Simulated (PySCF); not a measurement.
Stepwise substitution at one centre (In SiH3-N(CH3)2). Isolated molecules, 0 K electronic values unless said otherwise. One relaxed conformer stands for each flexible species; it need not be the lowest. Strings in code marks are SMILES.

The S1 excitation (TDA) from two functionals at the same geometries (B3LYP-D3(BJ)/def2-SVP), both in PySCF: PBE-D3(BJ)/def2-TZVP and M06-2X/def2-TZVP. Excitations are Tamm–Dancoff values on a coarser integration grid. The basis has no diffuse functions, so Rydberg states are missing or too high.

```csv
species,M06-2X/def2-TZVP (eV)
0 of 3 SiH3 replaced by N(CH3)2 (`[SiH3][In]([SiH3])[SiH3]`),3.21
1 of 3 SiH3 replaced by N(CH3)2 (`[In]([SiH3])([N](C)C)[SiH3]` (C–N–In–Si torsion 1°)),4.02
3 of 3 SiH3 replaced by N(CH3)2,3.85
```

What does PBE-D3(BJ)/def2-TZVP give for each?


- 0 of 3 SiH3 replaced by N(CH3)2 (`[SiH3][In]([SiH3])[SiH3]`): 3.06
- 1 of 3 SiH3 replaced by N(CH3)2 (`[In]([SiH3])([N](C)C)[SiH3]` (C–N–In–Si torsion 1°)): 3.38
- 3 of 3 SiH3 replaced by N(CH3)2: 2.89
Over these rows, drawn at random from the members with no instability flagged (it was tested for open shells, ions and some series alone), PBE minus M06-2X: mean -0.58 eV, from -0.96 eV to -0.15 eV.
